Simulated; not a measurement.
Reactions of BFGaH6NSi (`[NH2][Ga]([SiH3])[BH]F`).

Isolated molecules relaxed with PBE0-D4/def2-TZVP; ΔE leaves out vibrations. CCSD(T)/CBS is the MP2 limit (def2-TZVPP, def2-QZVPP) plus CCSD(T) − MP2 in def2-TZVPP, frozen cores. This one scheme is used for every species. For Ga outer-core shells are correlated without core-valence functions, which leaves a few kJ/mol of doubt a bond. Scalar relativity is left out up to krypton. Each species was taken in one conformer, which may not be the lowest.

```json
{"reaction": "`[NH2][Ga]([SiH3])[BH]F` → `N[SiH]([GaH2])BF`", "MP2/CBS(def2) (kcal/mol)": "6.2"}
{"reaction": "`[NH2][Ga]([SiH3])[BH]F` + `BCC#C` → `BCBF` + `C#[C][Ga]([NH2])[SiH3]`", "MP2/CBS(def2) (kcal/mol)": "-30.1"}
{"reaction": "`[NH2][Ga]([SiH3])[BH]F` + `C=C` → `C=[CH][Ga]([NH2])[SiH3]` + `BF`", "MP2/CBS(def2) (kcal/mol)": "-8.0"}
{"reaction": "`[NH2][Ga]([SiH3])[BH]F` + `FCS` → `FBSCF` + `[NH2][GaH][SiH3]`", "MP2/CBS(def2) (kcal/mol)": "-26.3"}
{"reaction": "`[NH2][Ga]([SiH3])[BH]F` + `[F][GaH2]` → `F[BH][GaH][F]` + `[NH2][GaH][SiH3]`", "MP2/CBS(def2) (kcal/mol)": "-0.1"}
```

(1) Give the CCSD(T)/CBS values in the same order. (An estimate is asked.)

Largest T1 diagnostic: 0.015, for `[NH2][Ga]([SiH3])[BH]F`.

Answers

(1) Computed: 6.1, -28.6, -5.9, -24.8, -0.3 kcal/mol.

Wall-clock times of runs on species here: PBE0-D4/def2-TZVP vibrational analysis (12 runs), 2.1 s to 3.3 min each. They ran on 2 to 4 threads of various AMD EPYC, Arm Neoverse and Intel Xeon processors (where recorded), plus one NVIDIA H100 GPU for one of the runs. Some shared hosts and GPUs; development build.
